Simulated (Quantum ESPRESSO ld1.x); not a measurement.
Values are calculated unless marked as measured or tabulated.
Q: The aim is the francium ion Fr3+ in [Hg] 6p4. What will ld1.x (Quantum ESPRESSO 7.5) do with this input?

```
 &input
    zed=87.0,
    iswitch=1,
    rel=1,
    lsd=1,
    dft='PW',
    config='[Hg] 6p4',
    verbosity='high',
    noscf=.true.,
    prefix='ld1',
    max_out_wfc=37,
    file_charge='ld1.rho',
 /
```

A: Refused. The program stops in ld1_readin with "hydrogenic levels available only with lsd=0": noscf gives hydrogenic levels and needs lsd = 0.

Output (excerpt):

```
     Program LD1 v.7.5 starts

 %%%%%%%%%%%%%%%%%%%%%%%%%%%%%%%%%%%%%%%%%%%%%%%%%%%%%%%%%%%%%%%%%%%%%%%%%%%%%%
     Error in routine ld1_readin (1):
     hydrogenic levels available only with lsd=0
 %%%%%%%%%%%%%%%%%%%%%%%%%%%%%%%%%%%%%%%%%%%%%%%%%%%%%%%%%%%%%%%%%%%%%%%%%%%%%%

     stopping ...
```

Run on one thread of a shared host, so times are rough (Intel(R) Xeon(R) Processor @ 2.60GHz): 0.49 s of CPU time, 0.52 s wall.
